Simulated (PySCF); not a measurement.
The PySCF input:
```python
from pyscf import gto, scf, mcscf, mp
import numpy

mol = gto.Mole()
mol.atom = '''
    B    -0.004511    0.000877   -0.002660
    O    -0.891115   -1.038905   -0.128237
    H    -1.690548   -0.841527   -0.613355
    O    -0.212842    1.253533   -0.522692
    H    -2.187823    1.536815   -1.654211
    N     1.185243   -0.230432    0.698857
    H     1.878402    0.480108    0.830581
    H     1.405404   -1.118537    1.105657
'''
mol.basis = '6-31g*'
mol.charge = 0
mol.spin = 0
mol.verbose = 4
mol.build()

mf = scf.RHF(mol)
mf.kernel()
mc = mcscf.CASSCF(mf, 6, 4)
mc.fix_spin_(ss=0.0)
noons, natorbs = mcscf.addons.make_natural_orbitals(mp.MP2(mf).run())
mc.kernel(natorbs)
occ = numpy.linalg.eigvalsh(mc.fcisolver.make_rdm1(mc.ci, mc.ncas, mc.nelecas))[::-1]
ss = mc.fcisolver.spin_square(mc.ci, mc.ncas, mc.nelecas)[0]
print('natural occupations', occ.round(4), ' <S^2>', round(ss, 4))
```

Problem. What does this run give for the total energy, SCF-reference HOMO energy, nuclear repulsion energy, number of basis functions, SCF-reference Mulliken (on the basis functions themselves) charges in atom order?

Solution. 
```json
{
  "total_energy": "-231.2288 Eh",
  "SCF-reference HOMO energy": "-10.60 eV",
  "nuclear_repulsion_energy": "113.0841 Eh",
  "number_of_basis_functions": "64",
  "SCF-reference Mulliken (on the basis functions themselves) charges in atom order": "B1 0.84, O2 -0.76, H3 0.45, O4 -0.46, H5 0.15, N6 -0.97, H7 0.37, H8 0.38"
}
```
